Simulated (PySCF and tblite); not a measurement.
Values are calculated unless marked as measured or tabulated.
C₇H₃ClOS₂, numbered as in [O:1]=[CH:2][c:3]1[c:4]([Cl:5])[s:6][c:7]2[s:8][cH:9][cH:10][c:11]12.

Search: ETKDG and KDG, MMFF94s, GFN2-xTB, 60 starts; geometries at GFN2-xTB. Weights use PBE0-D3(BJ)/6-31G* energies plus GFN2-xTB zero-point and thermal terms (modes under about 100 cm⁻¹ blended into free rotors). Symmetry numbers and mirror images are counted. Conformers within 2.5 kcal/mol (GFN2-xTB free energy) were kept, 4 at most. Run with PySCF (density fitting) and tblite.

Torsions listed: O1–C2–C3–C4.

```json
{"conformer": "1", "shape": "0°", "symmetry": "Cs", "dipole D": "3.64"}
{"conformer": "2", "shape": "180°", "symmetry": "Cs", "dipole D": "1.89"}
```

Problem. Which of these conformers is the most populated at 298.15 K, and with what share?

Solution. Conformer 2, about 100 %.

Problem. Give the DFT energies and free energies relative to the lowest, and all weights.

Solution. 
```csv
conformer,shape,E(DFT) kcal/mol,G(298.15 K) kcal/mol,weight %
1,0°,3.56,3.56,0.2
2,180°,0.00,0.00,99.8
```

Problem. How does its share change from 250 K to 350 K?

Solution. From 100 % to 99 %; the mixing entropy goes from 0.01 to 0.07 cal/(mol K).

Cost: the calculation behind this (14 atoms in its input) needed 66 s of wall time on one thread of Arm Neoverse V1. The host was shared with other jobs, which can slow a run.
